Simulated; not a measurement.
`N=C[O][AlH2]` and `BOC=N` differ in one atom or group.

PBE0-D4/def2-TZVP geometries, multiplicity 1. Each molecule was computed in one conformer, which needn't be the lowest.

| property | `N=C[O][AlH2]` |
| --- | --- |
| LUMO energy (PBE0/def2-TZVPP) / eV | -1.58 |
| zero-point energy (PBE0-D4/def2-TZVP) / kJ/mol | 129.4 |
| size of the dipole moment (B3LYP/def2-TZVPP) / D | 2.41 |
| size of the dipole moment (ωB97M-V/def2-TZVPP) / D | 2.43 |
| HOMO–LUMO gap (PBE/def2-TZVPP) / eV | 4.09 |
| ideal-gas entropy at 298 K and 1 bar (rigid rotor, harmonic PBE0-D4/def2-TZVP) / J/(mol·K) | 320 |

Q: What does the change do to each property? (Best estimate.)

A: Computed: 
```tsv
property	`BOC=N`	shift
LUMO energy (PBE0/def2-TZVPP) / eV	-0.95	0.63
zero-point energy (PBE0-D4/def2-TZVP) / kJ/mol	151.8	22.4
size of the dipole moment (B3LYP/def2-TZVPP) / D	2.15	-0.26
size of the dipole moment (ωB97M-V/def2-TZVPP) / D	2.19	-0.24
HOMO–LUMO gap (PBE/def2-TZVPP) / eV	4.93	0.84
ideal-gas entropy at 298 K and 1 bar (rigid rotor, harmonic PBE0-D4/def2-TZVP) / J/(mol·K)	282	-38
```

With PBE0 the HOMO falls by 0.50 eV and the LUMO rises by 0.63 eV, so the gap widens by about 1.13 eV. PBE moves the HOMO by -0.51 eV and ωB97M-V by -0.51 eV. Dipoles are sizes alone; their direction can turn. Modes under 60 cm⁻¹, often nearly free rotors, make the harmonic entropy too high.

B3LYP here is the variant with VWN-RPA as its local correlation; programs differ in this.

Positive LUMOs are unbound, so they and the gaps depend on the basis.

Wall times of runs on species here (8 atoms): PBE0-D4/def2-TZVPP single point (2 runs), 2 to 2.8 s each; B97M-V/def2-TZVPP single point (2 runs), 8 to 9 s each; wB97M-V/def2-TZVPP single point (2 runs), 8.5 to 11 s each; PBE0-D4/def2-TZVP relaxation (2 runs), 19 s to 1.9 min each; PBE0-D4/def2-TZVP vibrational analysis (2 runs), 77 to 99 s each. They ran on 2 threads of Arm Neoverse V1. The hosts were shared, and the program was a development build.
